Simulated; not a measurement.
Other settings, tried on Ru(C5H4Me)(CO)2(CHO) (C₉H₈O₃Ru).

```yaml
crystal:
  periodic: [false, false, false]
  atoms:
    - {symbol: Ru, position_ang: [-0.397618, -0.104717, -0.787418]}
    - {symbol: C, position_ang: [0.626208, 0.580315, 1.201725]}
    - {symbol: C, position_ang: [1.861874, 1.422401, 1.314749]}
    - {symbol: C, position_ang: [-0.725185, 1.040109, 1.232948]}
    - {symbol: C, position_ang: [-1.595470, -0.112220, 1.167447]}
    - {symbol: C, position_ang: [-0.779545, -1.286252, 1.140928]}
    - {symbol: C, position_ang: [0.589620, -0.868413, 1.124916]}
    - {symbol: H, position_ang: [2.704933, 0.988656, 0.743617]}
    - {symbol: H, position_ang: [2.179669, 1.489769, 2.376723]}
    - {symbol: H, position_ang: [1.687477, 2.452119, 0.948954]}
    - {symbol: H, position_ang: [-1.043967, 2.088381, 1.284274]}
    - {symbol: H, position_ang: [-2.692123, -0.091092, 1.183569]}
    - {symbol: H, position_ang: [-1.131144, -2.322818, 1.082089]}
    - {symbol: H, position_ang: [1.462539, -1.531748, 1.101993]}
    - {symbol: C, position_ang: [0.989974, 0.373000, -1.936904]}
    - {symbol: O, position_ang: [1.882044, 0.700264, -2.611717]}
    - {symbol: C, position_ang: [-1.667112, 0.668467, -1.904375]}
    - {symbol: O, position_ang: [-2.474480, 1.183799, -2.570443]}
    - {symbol: C, position_ang: [-0.480274, -1.882593, -1.835156]}
    - {symbol: O, position_ang: [0.025748, -2.907082, -1.428815]}
    - {symbol: H, position_ang: [-1.023170, -1.880343, -2.829095]}
basis:
  gaussian: {orbitals: def2-mTZVP}
hamiltonian: {xc: {name: PBE0}, dispersion: d4}
scf: {omitted_lower_state_checks: [starts]}
```

```sh
$ dft run in.yaml --threads 4 --pin off --events-out ev --progress --plain --max-ram 6963MiB
```

Shortened log:

```
Functional definition: PBE0
2857 factors; their error is unknown
mean field evaluation 1: about -18161.1455 eV, gradient 8.4e1 eV
mean field evaluation 2: about -18139.7444 eV, gradient 1.3e2 eV
mean field evaluation 4: about -18174.8875 eV, gradient 2.4e1 eV
mean field evaluation 8: about -18175.8358 eV, gradient 1.9e-1 eV
mean field evaluation 16: about -18175.8221 eV, gradient 1.7e-3 eV
mean field -18175.82212935 eV, -667.9491432388 hartree, gradient 7.3e-5 eV, S^2 0.000000; 0 other end points of the search recorded, 0 dependent functions left out
reference -18175.82217671 eV, -667.9491449794 hartree; 51, 51 occupied and 249, 249 virtual orbitals, 2857 factors
Total energy: -18176.47258767 eV, -667.9730471414 hartree
Checks for a lower state left out: starts
```

It took 12 s on 4 threads of Arm Neoverse V1 on a shared host, peak host memory 1.4 GiB.

In the def2 sets Ru takes a core potential; there is no spin–orbit coupling.
